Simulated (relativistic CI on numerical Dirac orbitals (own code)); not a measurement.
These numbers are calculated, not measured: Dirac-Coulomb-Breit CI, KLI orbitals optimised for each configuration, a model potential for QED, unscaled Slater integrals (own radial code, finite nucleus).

The strongest absorption lines from the ground level of an ion, among the configurations computed and to levels below about 1280 eV (vacuum wavelength in Å, gf): 16.614 (0.0036), 16.808 (0.015), 17.145 (0.0033), 21.112 (0.8), 21.158 (1.4), 21.807 (0.0061), 22.088 (0.6), 23.165 (0.16).

Question: Which ion is it?
A. Os⁵³⁺
B. Tl⁵⁸⁺
C. Rn⁶³⁺
D. Rn⁶¹⁺

Answer: C. Rn⁶³⁺ has 23 electrons and the ground level 3s2 3p6 3d5 2D_5/2; the strongest line goes to 3s2 3p5 3d6 2D°_5/2. The pattern of lines fixes the number of electrons, and along that sequence the line energies rise steadily with the charge (about as its square where n changes within one kind of shell, about linearly where n is kept but much faster in heavy ions where fine structure, which grows about as Z⁴, sets the gap, and irregularly where shells cross), which fixes Z. Configurations outside the model, such as inner-shell arrays, can give stronger lines. At this charge energies of transitions that change n are usually good to better than 1 %, and those within a shell (Δn = 0) to a few per cent.

LS names give the leading component of a level, which can be under half, so a name can repeat, a term be missing and a line seem to break the LS rules.

Cost: the calculation behind this took 1.3 s of wall time on one thread (processor not recorded).
